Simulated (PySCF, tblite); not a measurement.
Isomers of C4H11P3. Computed values, GFN2-xTB/tblite, gas phase, harmonic and unscaled. Errors from tens to a few hundred cm⁻¹ against measured bands are possible. Modes of hydrogen on phosphorus can be 10 to 20 % off. One conformer each.

Electronic energies: PBE0/pcSseg-1 single points on the GFN2-xTB geometries (PySCF, gas phase).

```tsv
SMILES	electronic energy, lowest = 0 (kJ/mol)
CC(C)(C)p1[pH][pH]1	3.8
CC[C@@H](C)p1[pH][pH]1	0.0
PP1CCPCC1	42.4
```

**Question.** How do GFN2-xTB zero-point energies change the relative energies?

**Answer.** 
| SMILES | ZPE (kJ/mol) | of it from modes above 1550 cm⁻¹ | electronic (kJ/mol) | with ZPE, lowest = 0 (kJ/mol) | lowest mode (cm⁻¹) | rings |
| --- | --- | --- | --- | --- | --- | --- |
| CC[C@@H](C)p1[pH][pH]1 | 370.2 | 187.6 | 0.0 | 0.0 | 43 | 1 |
| CC(C)(C)p1[pH][pH]1 | 369.0 | 188.5 | 3.8 | 2.5 | 57 | 1 |
| PP1CCPCC1 | 361.4 | 180.7 | 42.4 | 33.6 | 86 | 1 |

The zero-point energies span 8.8 kJ/mol, from `PP1CCPCC1` to `CC[C@@H](C)p1[pH][pH]1`. The order is unchanged.

**Question.** And how do the electronic energies of GFN2-xTB itself compare?

**Answer.** `CC[C@@H](C)p1[pH][pH]1` 5.7; `CC(C)(C)p1[pH][pH]1` 0.0; `PP1CCPCC1` 53.8 kJ/mol, lowest = 0. Against the energies above, taken from the same isomer `CC[C@@H](C)p1[pH][pH]1`, the largest difference is 9.5 kJ/mol.

**Question.** What do entropy and thermal enthalpy add at 298.15 K and 1 bar (rigid rotor, harmonic oscillator, one conformer each)?

**Answer.** 
```
                SMILES  point group  symmetry number  S (J/(mol K))  H − H(0) (kJ/mol)  ZPE + H − H(0) − TS (kJ/mol)
CC[C@@H](C)p1[pH][pH]1           C1                1          419.3              29.41                         274.6
   CC(C)(C)p1[pH][pH]1           C1                1          405.9              29.08                         277.0
             PP1CCPCC1           Cs                1          394.2              26.87                         270.7
```

Wall time of the runs with 18 atoms in the input, where recorded: PBE0/pcSseg-1 NMR shielding in PySCF (3 runs), 30 to 87 s each. They ran on one thread of Arm Neoverse N1 or Arm Neoverse V1 (where recorded). Some hosts were shared, so the times are rough.
